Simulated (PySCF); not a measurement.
Isomers of C9H18Ge, mass 200.062 u with the commonest isotopes. Theory: PySCF, PBE0-D3(BJ)/def2-SVP geometry optimisation, gas phase. One conformer each, none proved a minimum here; rigid rotors.

Question: Order these by rotational constant A, smallest first.
A. `[CH2:1]=[C:2]([CH3:3])[Ge@@H:4]1[CH2:5][CH2:6][C@@H:7]([CH2:8][CH3:9])[CH2:10]1` with C1–C2–Ge4–C5 -127°, C6–C7–C8–C9 -63°, C2–Ge4–C5–C6 -128°, Ge4–C5–C6–C7 37°, C5–C6–C7–C8 -177°, C6–C7–C10–Ge4 38°
B. `[CH3:1][CH2:2][CH:3]([CH2:4][CH3:5])[GeH:6]1[CH2:7][CH:8]=[CH:9][CH2:10]1` with C1–C2–C3–C4 -178°, C2–C3–C4–C5 63°, C2–C3–Ge6–C7 -79°
C. `[CH2:1]=[C:2]([CH3:3])[C@H:4]1[CH2:5][CH2:6][Ge@H:7]([CH3:8])[CH2:9][CH2:10]1` with C1–C2–C4–C5 -97°, C2–C4–C5–C6 -165°, C4–C5–C6–Ge7 -56°, C5–C6–Ge7–C8 163°, C6–Ge7–C9–C10 -42°
D. `[CH2:1]=[CH:2][CH2:3][C:4]([CH3:5])([CH3:6])[GeH:7]1[CH2:8][CH2:9][CH2:10]1` with C1–C2–C3–C4 112°, C2–C3–C4–C5 -62°, C3–C4–Ge7–C8 65°, C4–Ge7–C8–C9 97°, Ge7–C8–C9–C10 19°, C8–C9–C10–Ge7 -19°, C4–Ge7–C10–C9 -97°
E. `[CH3:1][C:2]1=[CH:3][C@@H:4]([CH:5]([CH3:6])[CH3:7])[Ge@H:8]([CH3:9])[CH2:10]1` with C3–C4–C5–C6 -53°
F. `[CH3:1]/[CH:2]=[C:3](/[CH3:4])[C@@H:5]1[GeH2:6][CH2:7][CH2:8][C@H:9]1[CH3:10]` with C2–C3–C5–Ge6 -102°, C3–C5–Ge6–C7 -142°, C5–Ge6–C7–C8 -12°, Ge6–C7–C8–C9 38°, C7–C8–C9–C10 -179°
G. `[CH2:1]1[CH2:2][CH2:3][CH:4]([GeH:5]2[CH2:6][CH2:7][CH2:8][CH2:9]2)[CH2:10]1` with C3–C4–Ge5–C6 46°, C10–C1–C2–C3 -8°, C1–C2–C3–C4 -19°, C2–C3–C4–Ge5 162°, C4–Ge5–C6–C7 -101°

Answer: E (1070 MHz), F (1159 MHz), B (1523 MHz), D (1731 MHz), G (1930 MHz), A (1979 MHz), C (2394 MHz).

Question: Order these by out-of-plane moment Σ m c² = (Ia + Ib − Ic)/2, smallest first.
A. `[CH2:1]=[C:2]([CH3:3])[C@H:4]1[CH2:5][CH2:6][Ge@H:7]([CH3:8])[CH2:9][CH2:10]1` with C1–C2–C4–C5 -97°, C2–C4–C5–C6 -165°, C4–C5–C6–Ge7 -56°, C5–C6–Ge7–C8 163°, C6–Ge7–C9–C10 -42°
B. `[CH3:1][C:2]1=[CH:3][C@@H:4]([CH:5]([CH3:6])[CH3:7])[Ge@H:8]([CH3:9])[CH2:10]1` with C3–C4–C5–C6 -53°
C. `[CH2:1]1[CH2:2][CH2:3][CH:4]([GeH:5]2[CH2:6][CH2:7][CH2:8][CH2:9]2)[CH2:10]1` with C3–C4–Ge5–C6 46°, C10–C1–C2–C3 -8°, C1–C2–C3–C4 -19°, C2–C3–C4–Ge5 162°, C4–Ge5–C6–C7 -101°
D. `[CH3:1][CH2:2][CH:3]([CH2:4][CH3:5])[GeH:6]1[CH2:7][CH:8]=[CH:9][CH2:10]1` with C1–C2–C3–C4 -178°, C2–C3–C4–C5 63°, C2–C3–Ge6–C7 -79°
E. `[CH2:1]=[C:2]([CH3:3])[Ge@@H:4]1[CH2:5][CH2:6][C@@H:7]([CH2:8][CH3:9])[CH2:10]1` with C1–C2–Ge4–C5 -127°, C6–C7–C8–C9 -63°, C2–Ge4–C5–C6 -128°, Ge4–C5–C6–C7 37°, C5–C6–C7–C8 -177°, C6–C7–C10–Ge4 38°
F. `[CH3:1]/[CH:2]=[C:3](/[CH3:4])[C@@H:5]1[GeH2:6][CH2:7][CH2:8][C@H:9]1[CH3:10]` with C2–C3–C5–Ge6 -102°, C3–C5–Ge6–C7 -142°, C5–Ge6–C7–C8 -12°, Ge6–C7–C8–C9 38°, C7–C8–C9–C10 -179°
G. `[CH2:1]=[CH:2][CH2:3][C:4]([CH3:5])([CH3:6])[GeH:7]1[CH2:8][CH2:9][CH2:10]1` with C1–C2–C3–C4 112°, C2–C3–C4–C5 -62°, C3–C4–Ge7–C8 65°, C4–Ge7–C8–C9 97°, Ge7–C8–C9–C10 19°, C8–C9–C10–Ge7 -19°, C4–Ge7–C10–C9 -97°

Answer: B (47.01 u·Å²), D (57.18 u·Å²), A (60.48 u·Å²), E (95.16 u·Å²), C (106.90 u·Å²), G (109.39 u·Å²), F (126.60 u·Å²).

Question: Order these by radius of gyration √(Σ m r²/M), smallest first.
A. `[CH3:1]/[CH:2]=[C:3](/[CH3:4])[C@@H:5]1[GeH2:6][CH2:7][CH2:8][C@H:9]1[CH3:10]` with C2–C3–C5–Ge6 -102°, C3–C5–Ge6–C7 -142°, C5–Ge6–C7–C8 -12°, Ge6–C7–C8–C9 38°, C7–C8–C9–C10 -179°
B. `[CH2:1]=[C:2]([CH3:3])[C@H:4]1[CH2:5][CH2:6][Ge@H:7]([CH3:8])[CH2:9][CH2:10]1` with C1–C2–C4–C5 -97°, C2–C4–C5–C6 -165°, C4–C5–C6–Ge7 -56°, C5–C6–Ge7–C8 163°, C6–Ge7–C9–C10 -42°
C. `[CH2:1]=[C:2]([CH3:3])[Ge@@H:4]1[CH2:5][CH2:6][C@@H:7]([CH2:8][CH3:9])[CH2:10]1` with C1–C2–Ge4–C5 -127°, C6–C7–C8–C9 -63°, C2–Ge4–C5–C6 -128°, Ge4–C5–C6–C7 37°, C5–C6–C7–C8 -177°, C6–C7–C10–Ge4 38°
D. `[CH3:1][CH2:2][CH:3]([CH2:4][CH3:5])[GeH:6]1[CH2:7][CH:8]=[CH:9][CH2:10]1` with C1–C2–C3–C4 -178°, C2–C3–C4–C5 63°, C2–C3–Ge6–C7 -79°
E. `[CH2:1]=[CH:2][CH2:3][C:4]([CH3:5])([CH3:6])[GeH:7]1[CH2:8][CH2:9][CH2:10]1` with C1–C2–C3–C4 112°, C2–C3–C4–C5 -62°, C3–C4–Ge7–C8 65°, C4–Ge7–C8–C9 97°, Ge7–C8–C9–C10 19°, C8–C9–C10–Ge7 -19°, C4–Ge7–C10–C9 -97°

Answer: E (2.181 Å), A (2.204 Å), D (2.246 Å), C (2.361 Å), B (2.446 Å).

```csv
SMILES,point group,Ia (u·Å²),Ib (u·Å²),Ic (u·Å²),κ,μa (D),μb (D),μc (D)
CC[CH](CC)[GeH]1[CH2]C=C[CH2]1,C1,331.94,734.34,951.92,-0.68,0.66,0.02,0.40
C/C=C(/C)[C@@H]1[GeH2][CH2]C[C@H]1C,C1,436.17,662.52,845.48,-0.41,0.42,0.66,0.06
C1CC[CH]([GeH]2[CH2]CC[CH2]2)C1,C1,261.80,839.89,887.89,-0.95,0.32,0.42,0.04
C=C(C)[C@H]1C[CH2][Ge@H]([CH3])[CH2]C1,C1,211.11,1046.30,1136.44,-0.96,0.28,0.49,0.81
C=[C](C)[Ge@@H]1[CH2]C[C@@H](CC)[CH2]1,C1,255.38,954.52,1019.58,-0.95,0.48,0.52,0.28
CC1=C[C@@H](C(C)C)[Ge@H]([CH3])[CH2]1,C1,472.24,570.32,948.53,0.32,0.38,0.10,0.30
C=CC[C](C)(C)[GeH]1[CH2]C[CH2]1,C1,291.97,768.80,841.99,-0.90,0.03,0.43,0.25
```

Time and hardware: 7 timed runs behind this (PBE0-D3(BJ)/def2-SVP geometry optimisation; inputs of 28 atoms) needed 7.1 to 20 min of wall time each (median 17 min), on one thread of AMD EPYC or Intel Xeon at 2.5 GHz. The hosts were shared with other jobs.
